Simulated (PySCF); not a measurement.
## Unknown: peak-picked proton spectrum

Formula C₅H₃FO. The spectrum was simulated from the full spin Hamiltonian at 700 MHz with 0.8 Hz Lorentzian lines, from shifts rounded to 0.01 ppm and J to 0.1 Hz, couplings under 1 Hz left out.

Maxima in ppm (height), grouped by integral:
1H: 3.529 (99), 3.524 (100)
1H: 3.496 (99), 3.491 (100)
1H: 1.725 (51), 1.720 (100), 1.715 (50)

Isolated molecule, one averaged value for each set of equivalent atoms, non-relativistic Hamiltonian, one computed conformer. J: B3LYP/pcJ-1 (spin–dipole term only in couplings to heteroatoms); PBE0/pcSseg-1 with gauge-including orbitals; coordinates at the GFN2-xTB level; PySCF.

Scale: ¹H vs TMS (reference shieldings calculated alike).

Q: Analyse the multiplets.

A: ¹H NMR (700 MHz, computed): δ 3.51 (dd, J = 22.8, 3.6 Hz, 2H), 1.72 (t, J = 3.6 Hz, 1H). These are first-order names from the parameters used; overlap and second-order distortion can hide them in the list.

Q: What is the compound?

A: SMILES C#CCC(F)=C=O.

Numbering as in the mapped SMILES `[CH:1]#[C:2][CH2:3][C:4]([F:5])=[C:6]=[O:7]`; H(Xn) means a hydrogen on atom n.

1. δ 3.51: H(C3), hydrogen on an allylic sp3 CH2, coupled to F5 (22.8 Hz), H(C1) (3.6 Hz).
2. δ 1.72: H(C1), hydrogen on a terminal alkyne carbon, coupled to H(C3) (3.6 Hz).

This is the structure that produced the data.

Multiplet labels drop couplings under 1 Hz and merge nearly equal ones.

Wall time of the runs with 10 atoms in the input: PBE0/pcSseg-1 NMR shielding, 25 s; B3LYP/pcJ-1 indirect spin-spin coupling, 40 s. They ran on one thread of Arm Neoverse N1. This isn't a like-for-like benchmark. The hosts were shared with other jobs.
